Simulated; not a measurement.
All-electron atom: the caesium ion Cs2+ in [Kr] 4d9 5s2 5p6 (not the ground configuration). Method: scalar-relativistic Kohn-Sham, r2SCAN, spin-polarised, spherical densities, finite nucleus; open shells are filled with parallel spins first (spin-orbit coupling, left out, can overturn this in heavy ions); meta-GGA in the generalised Kohn-Sham scheme; Fermi nuclear charge, rms radius 4.8041 fm; computed with a radial shooting solver on a logarithmic mesh with Libxc functionals.

Local quantities along the radius. ELF = 1/(1 + alpha^2) is the electron localisation function; alpha = (tau - tau_W)/tau_unif compares the Pauli kinetic energy density with that of the uniform gas (summed over spins). tau is taken from the large components.

```
   r/bohr * ELF (the largest magnitude, 0.999, reaches the edge; | marks zero)
  0.00091 |                                                      *
 0.001223 |                                                      *
 0.001632 |                                                      *
 0.002194 |                                                      *
 0.002926 |                                                      *
 0.003934 |                                                      *
 0.005247 |                                                      *
 0.007055 |                                                      *
 0.009485 |                                                      *
  0.01265 |                                                     *
  0.01701 |                                                   *
  0.02268 |                                         *
   0.0305 |                       *
  0.04068 |                 *
  0.05469 |                            *
  0.07353 |                                        *
  0.09807 |                                     *
   0.1319 |                   *
   0.1759 |                      *
   0.2364 |                                       *
   0.3153 |                                     *
    0.424 |          *
     0.57 |                              *
   0.7603 |                                        *
    1.022 |                    *
    1.363 |                 *
    1.833 |                                          *
    2.445 |                                          *
    3.287 |                    *
    4.419 |*
    5.894 *
```

On this mesh the ELF has minima near r = 0.041, 0.15, 0.42, 1.2 bohr, which separate the shells, and maxima near 0.0011 (1.00), 0.085 (0.75), 0.27 (0.76), 0.76 (0.75), 2.1 (0.83).

Run time: the calculation behind this took 0.19 s of wall time on one thread of Arm Neoverse V2. The host was shared with other jobs, which can slow a run.
